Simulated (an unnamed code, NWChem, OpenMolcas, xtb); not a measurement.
# Redistribution: CH2BrF + C3H8 → CH3F + C3H7Br

Gas-phase species: CH2BrF (bromofluoromethane) `FCBr`, singlet; C3H8 (propane) `CCC`, singlet; CH3F (fluoromethane) `CF`, singlet; C3H7Br (1-bromopropane) `CCCBr`, singlet. The partners trade Br for H; both sit on C, so the bond types are kept.

Shapes, held fixed at every level: PBE0-D4/def2-TZVP. Flexible molecules stand in one conformer, not always the lowest. Programs: unnamed code, NWChem 7.3.0, OpenMolcas 26.06, xtb 6.7.1. A level may come from different programs for different species; with the same settings they agree closely. Electronic energies: no zero-point or thermal term.

```json
{"level": "GFN1-xTB", "kind": "semi-empirical", "ΔE (kJ/mol)": "+4.9", "less CCSD(T)/def2-TZVPP": "+11.7"}
{"level": "PBE-D4/def2-TZVPP", "kind": "GGA", "ΔE (kJ/mol)": "+0.8", "less CCSD(T)/def2-TZVPP": "+7.6"}
{"level": "r2SCAN-D4/def2-TZVPP", "kind": "meta-GGA", "ΔE (kJ/mol)": "-0.1", "less CCSD(T)/def2-TZVPP": "+6.7"}
{"level": "B3LYP/6-31G* (spherical functions)", "kind": "global hybrid", "ΔE (kJ/mol)": "+4.1", "less CCSD(T)/def2-TZVPP": "+10.9"}
{"level": "B3LYP-D4/def2-TZVPP", "kind": "global hybrid", "ΔE (kJ/mol)": "-3.6", "less CCSD(T)/def2-TZVPP": "+3.2"}
{"level": "PBE0-D4/def2-TZVPP", "kind": "global hybrid", "ΔE (kJ/mol)": "-2.5", "less CCSD(T)/def2-TZVPP": "+4.3"}
{"level": "wB97X-V/def2-TZVPP", "kind": "range-separated hybrid", "ΔE (kJ/mol)": "-3.9", "less CCSD(T)/def2-TZVPP": "+2.9"}
{"level": "CCSD/def2-TZVPP", "kind": "coupled cluster or CI", "ΔE (kJ/mol)": "-6.9", "less CCSD(T)/def2-TZVPP": "-0.1"}
{"level": "CCSD(T)/def2-TZVPP", "kind": "coupled cluster or CI", "ΔE (kJ/mol)": "-6.8", "less CCSD(T)/def2-TZVPP": "0.0"}
```

The highest level, CCSD(T)/def2-TZVPP, gives ΔE = -6.8 kJ/mol; the levels span -6.9 to +4.9. They disagree on the sign: 3 of 9 are positive. The column of differences is taken from that level and isn't an error. No measured value is set beside it here. Relativity is left out for Br. Outer-core shells of Br are correlated, in sets that cover them unevenly.

Timing: wall time, on various AMD EPYC, Arm Neoverse and Intel Xeon processors (where recorded): B3LYP-D4/def2-TZVPP single point in the unnamed code (4 runs), 0.8 to 5 s each on 2 to 4 threads; wB97X-V/def2-TZVPP single point in the unnamed code (4 runs), 1.8 to 8 s each on 2 to 4 threads; CCSD(T)/def2-TZVPP single point in the unnamed code (4 runs), 1.5 s to 3.1 min each on 2 to 4 threads. Some hosts were shared with other jobs. The unnamed code was a development build.
